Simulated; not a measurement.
Consider the redistribution: `C[BH][AlH][OH]` + `BO[SiH]([SiH3])Cl` → `CB[SiH]([SiH3])Cl` + `B[O][AlH][OH]`.

Gas-phase electronic energies from the program, PBE0-D4/def2-TZVP geometries. CCSD(T)/CBS is the MP2 limit (def2-TZVPP, def2-QZVPP) plus CCSD(T) − MP2 in def2-TZVPP, frozen cores. DFT in def2-TZVPP. One conformer a species, not always the lowest.

CCSD(T)/CBS gives -79.4 kJ/mol.

(1) Another level gave -83.2 kJ/mol. Which?
A. SCS-MP2/def2-TZVPP
B. PBE/def2-TZVPP
C. HF/def2-TZVPP
D. r2SCAN-D4/def2-TZVPP

Largest T1 diagnostic among the species: 0.014.

## Answers

(1) B. PBE -83.2, r2SCAN-D4 -88.4, HF/def2-TZVPP -73.4, SCS-MP2/def2-TZVPP -79.1 kJ/mol.

In def2-TZVPP, CCSD(T) changes the Hartree–Fock value by −6.0 kJ/mol (the triples alone add −0.8 kJ/mol) and MP2 changes it by −9.6 kJ/mol.

CCSD(T)/CBS has its own doubt, a few kJ/mol and more with outer-core shells, so smaller differences from it don't rank the levels.

Wall-clock times of runs on species here: CCSD(T)/def2-TZVPP single point (4 runs), 45 s to 4.5 min each. They ran on 2 to 4 threads of various Arm Neoverse and Intel Xeon processors. Shared hosts; development build.
